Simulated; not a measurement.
Consider the redistribution: `NC[SiH2]N` + `O[BH][GeH3]` → `NC[SiH2][GeH3]` + `NBO`.

Isolated molecules relaxed with PBE0-D4/def2-TZVP; ΔE leaves out vibrations. CCSD(T)/CBS is the MP2 limit (def2-TZVPP, def2-QZVPP) plus CCSD(T) − MP2 in def2-TZVPP, frozen cores. This one scheme is used for every species. For Ge outer-core shells are correlated without core-valence functions, which leaves a few kJ/mol of doubt a bond. Scalar relativity is left out up to krypton. One conformer a species, not always the lowest.

| species | SCS-MP2/def2-QZVPP energy (Eh) |
| --- | --- |
| `NC[SiH2]N` | -441.26915 |
| `O[BH][GeH3]` | -2178.80030 |
| `NC[SiH2][GeH3]` | -2463.00273 |
| `NBO` | -157.10170 |

(1) Work out ΔE.

Largest T1 diagnostic among the species: 0.013.

## Answers

(1) ΔE = (-2463.00273) + (-157.10170) − (-441.26915) − (-2178.80030) = -0.03498 Eh = -22.0 kcal/mol. CCSD(T)/CBS gives -22.7 kcal/mol.

Wall-clock times of runs on species here: PBE0-D4/def2-TZVP vibrational analysis (2 runs), 53 to 62 s each. They ran on 2 threads of Intel Xeon Platinum 8581C (where recorded). Some shared hosts; development build.
